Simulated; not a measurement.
C₁₆H₂₄F₆MnN₂O₄⁺, that is Mn(tmeda)(tfac)2 with one electron fewer. The state is a quintet with charge 1. Geometry PBE-D4/def2-SVP, that of the neutral sextet; atoms count from 1.

```xyz
53

Mn    0.054    0.154    0.167
N     1.506    1.934    0.506
C     2.866    1.483    0.173
C     1.115    3.055   -0.361
C     1.368    2.274    1.935
C     1.244    1.032    2.820
N     0.064    0.218    2.480
C    -1.194    0.833    2.923
C     0.177   -1.151    3.010
H     3.611    2.301    0.327
H     2.891    1.164   -0.886
H     3.147    0.604    0.780
H     1.779    3.942   -0.217
H     0.064    3.329   -0.156
H     1.179    2.729   -1.418
H     0.463    2.905    2.044
H     2.229    2.894    2.287
H     1.224    1.347    3.893
H     2.138    0.388    2.694
H    -1.236    0.921    4.036
H    -2.040    0.209    2.577
H    -1.324    1.833    2.471
H     0.211   -1.156    4.126
H    -0.698   -1.738    2.672
H     1.083   -1.633    2.601
O     0.413    0.028   -1.912
C     0.670   -1.069   -2.509
C     0.164   -1.222   -3.925
C     1.355   -2.165   -1.902
C     1.777   -2.164   -0.568
C     2.543   -3.384   -0.025
F     3.807   -3.026    0.308
F     2.626   -4.407   -0.904
F     1.948   -3.854    1.098
O     1.624   -1.243    0.305
H     0.105   -0.232   -4.415
H    -0.864   -1.642   -3.879
H     0.783   -1.914   -4.527
H     1.542   -3.063   -2.503
O    -1.543    1.517   -0.099
C    -2.539    1.278   -0.862
C    -3.198    2.476   -1.511
C    -3.030   -0.026   -1.152
C    -2.448   -1.199   -0.641
C    -2.963   -2.555   -1.163
F    -2.072   -3.065   -2.057
F    -4.158   -2.467   -1.793
F    -3.088   -3.448   -0.163
O    -1.474   -1.296    0.173
H    -2.489    2.924   -2.239
H    -3.399    3.250   -0.743
H    -4.137    2.224   -2.038
H    -3.882   -0.126   -1.836
```

Single mean-field runs in def2-TZVP are fitted with def2-universal-jkfit. The charge 1 quintet is spin-contaminated (final ⟨S²⟩ up to 6.29, 6.00 for a pure state).

Q: Estimate the Mulliken populations of the heavy atoms from the PBE0/def2-TZVP orbitals of the program.

A: 
| atom | charge (e) | spin (α − β) | d electrons |
| --- | --- | --- | --- |
| Mn1 | 0.78 | 4.43 | 5.14 |
| N2 | -0.10 | -0.10 | – |
| C3 | -0.32 | 0.00 | – |
| C4 | -0.32 | 0.00 | – |
| C5 | -0.23 | 0.01 | – |
| C6 | -0.21 | 0.01 | – |
| N7 | -0.08 | -0.18 | – |
| C8 | -0.32 | 0.01 | – |
| C9 | -0.32 | 0.01 | – |
| O26 | -0.44 | -0.10 | – |
| C27 | 0.41 | 0.03 | – |
| C28 | -0.40 | -0.01 | – |
| C29 | -0.39 | -0.02 | – |
| C30 | 0.34 | 0.01 | – |
| C31 | 0.44 | 0.00 | – |
| F32 | -0.15 | 0.00 | – |
| F33 | -0.14 | 0.00 | – |
| F34 | -0.15 | 0.00 | – |
| O35 | -0.50 | -0.01 | – |
| O40 | -0.49 | 0.01 | – |
| C41 | 0.45 | 0.02 | – |
| C42 | -0.41 | 0.00 | – |
| C43 | -0.41 | -0.04 | – |
| C44 | 0.31 | 0.03 | – |
| C45 | 0.45 | 0.00 | – |
| F46 | -0.16 | 0.00 | – |
| F47 | -0.15 | 0.00 | – |
| F48 | -0.14 | 0.00 | – |
| O49 | -0.46 | -0.05 | – |
Mulliken values depend strongly on the basis.

Q: Where does the spin sit?

A: Summed by element: Mn 4.43, N -0.28, C 0.05, H -0.05, O -0.15, F 0.00, of 4 unpaired in all. Largest on single atoms: Mn1 4.43, N7 -0.18, O26 -0.10.

Q: And the Mayer bond orders between heavy atoms (over 0.3)?

A: Mn1–N2 0.44 (2.32 Å); Mn1–N7 0.48 (2.31 Å); Mn1–O26 0.46 (2.11 Å); Mn1–O35 0.41 (2.11 Å); Mn1–O40 0.41 (2.12 Å); Mn1–O49 0.43 (2.11 Å); N2–C3 0.91 (1.47 Å); N2–C4 0.93 (1.47 Å); N2–C5 0.90 (1.48 Å); C5–C6 1.02 (1.53 Å); C6–N7 0.90 (1.47 Å); N7–C8 0.92 (1.47 Å); N7–C9 0.94 (1.47 Å); O26–C27 1.37 (1.27 Å); C27–C28 1.00 (1.51 Å); C27–C29 1.27 (1.43 Å); C29–C30 1.42 (1.40 Å); C30–C31 1.01 (1.54 Å); C30–O35 1.37 (1.28 Å); C31–F32 1.14 (1.36 Å); C31–F33 1.16 (1.35 Å); C31–F34 1.14 (1.35 Å); O40–C41 1.41 (1.28 Å); C41–C42 0.99 (1.51 Å); C41–C43 1.25 (1.42 Å); C43–C44 1.44 (1.41 Å); C44–C45 1.01 (1.54 Å); C44–O49 1.38 (1.27 Å); C45–F46 1.11 (1.36 Å); C45–F47 1.15 (1.35 Å); C45–F48 1.17 (1.35 Å).
